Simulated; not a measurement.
Input and output for C3H7CdFO, SMILES `CC(C)[O][Cd][F]`.

```yaml
crystal:
  periodic: [false, false, false]
  atoms:
    - {symbol: C, position_ang: [-0.776055, -0.305345, 0.860509]}
    - {symbol: C, position_ang: [0.504113, 0.030069, 0.115147]}
    - {symbol: C, position_ang: [1.252438, -1.226778, -0.290110]}
    - {symbol: O, position_ang: [0.264584, 0.765984, -1.060678]}
    - {symbol: Cd, position_ang: [-1.053275, 2.213420, -1.093618]}
    - {symbol: F, position_ang: [-2.318673, 3.661306, -1.277266]}
    - {symbol: H, position_ang: [-0.580430, -0.904131, 1.753679]}
    - {symbol: H, position_ang: [-1.454711, -0.866495, 0.211385]}
    - {symbol: H, position_ang: [-1.287721, 0.607414, 1.194698]}
    - {symbol: H, position_ang: [1.151542, 0.611269, 0.792688]}
    - {symbol: H, position_ang: [0.625810, -1.843630, -0.939383]}
    - {symbol: H, position_ang: [1.535149, -1.814794, 0.586851]}
    - {symbol: H, position_ang: [2.157528, -0.962989, -0.838902]}
basis:
  gaussian: {orbitals: def2-TZVP, fitting: {mean_field: cc-pVTZ-jkfit}}
hamiltonian: {xc: {name: revPBE}}
output: {forces: true}
```

```sh
$ dft run in.yaml --threads 4 --pin off --events-out ev --progress --plain --max-ram 11315MiB
```

Output, abridged:

```
Functional definition: revPBE
Error: <dir> the basis set cc-pVTZ-JKFIT has no functions for Cd
```
